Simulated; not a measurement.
Cl5W, doublet, at a GFN2-xTB geometry (such geometries of metal compounds can be far from the true shape) (core potentials on W).

The input:
Input:
```yaml
crystal:
  periodic: [false, false, false]
  atoms:
    - {symbol: W, position_ang: [-0.00000000, 0.00000000, -0.00000000]}
    - {symbol: Cl, position_ang: [1.84552708, -0.40817670, -1.16797303]}
    - {symbol: Cl, position_ang: [0.96233500, -0.98148675, 1.86360069]}
    - {symbol: Cl, position_ang: [-0.96233500, 0.98148675, -1.86360069]}
    - {symbol: Cl, position_ang: [-1.63595757, -1.50250559, 0.05347170]}
    - {symbol: Cl, position_ang: [-0.20956952, 1.91068230, 1.11450133]}
basis:
  gaussian:
    orbitals: def2-SV_P_.json
hamiltonian:
  xc: hse06
magnetization: {spin_polarized: true, initial_magnetization: 1}
```
The basis file holds def2-SV(P) in the JSON format of the Basis Set Exchange.

**Question.** Give the number of basis functions at the level the program with HSE06/def2-SV(P).

**Answer.** 115

**Question.** What total energy does HSE06/def2-SV(P) give?

**Answer.** -2366.744777 Ha

**Question.** Estimate the <S^2> that HSE06/def2-SV(P) returns for this input.

**Answer.** 0.756

**Question.** Roughly what does it cost on one core?

**Answer.** around 2.1 core-minutes (rough).
